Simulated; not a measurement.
Effect of the nuclear size on the hassium ion Hs11+, [Rn] 5f11. All-electron calculation, Dirac Kohn-Sham, relativistic LDA (MacDonald-Vosko exchange, VWN5 correlation), spin-unpolarised, spherical densities, finite nucleus; open shells fill j = l - 1/2 first; Fermi nuclear charge, rms radius 5.97 fm. Program: a radial shooting solver on a logarithmic mesh with Libxc functionals. The rms radius is varied about that value; shifts are against it.

rms radius (fm)  total energy shift (eV)  density at nucleus (e/bohr^3)  1s1/2 shift (meV)  2s1/2 shift (meV)  5p1/2 shift (meV)  6s1/2 shift (meV)  6p1/2 shift (meV)  6p3/2 shift (meV)  7s1/2 (empty) shift (meV)
5.1671                              -438                      2.715e+07            -158000             -32100              -88.7               -165              -18.5               10.2                      -53.2
5.5012                              -256                      2.576e+07             -92600             -18800              -52.0              -96.2              -10.9               5.96                      -31.1
5.9666                                 0                      2.406e+07              0.000              0.000              0.000              0.000              0.000              0.000                      0.000
6.3962                               240                       2.27e+07              86600              17500               48.8               89.8               10.2              -5.57                       29.0
6.5871                               347                      2.214e+07             125000              25300               70.7                130               14.8              -8.07                       42.0

Slopes of the eigenvalues against <r^2> in GHz/fm^2, as finite differences over the two radii next to the reference (eigenvalue slopes, not the field-shift constants of lines): 1s1/2 4070000, 2s1/2 823000, 5p1/2 2290, 6s1/2 4220, 6p1/2 478, 6p3/2 -262, 7s1/2 (empty) 1370.

Run times: 5 timed runs behind this took 0.25 s of wall time each, on one thread (processor not recorded).
